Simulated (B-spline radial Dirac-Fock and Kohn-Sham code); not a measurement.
In the model described below, a K (1s) vacancy in No³⁺, [Rn] 5f13, inside a Watson sphere of charge -3 and radius 2 Å (a model of the Madelung potential; inside it an electron's potential energy is raised by 21.6 eV), lives for 0.0047 fs, which corresponds to a natural width of 139 eV. Out of 1000 such holes, about 982 decay by emitting a photon and the rest by ordinary Auger emission. The strongest X-ray line is Kα1 (K-L3) at 127349.3 eV, with 46 % of the radiative rate. The strongest electron group is K-L1L2 near 91316 eV, with 20 % of the non-radiative rate.

The computed values come from a radial finite-basis atomic code: a relativistic independent-particle model: LDA orbitals of the hole state, radiative multipoles to third order, Auger rates from the Coulomb interaction with a continuum orbital, Dirac-Fock energies.
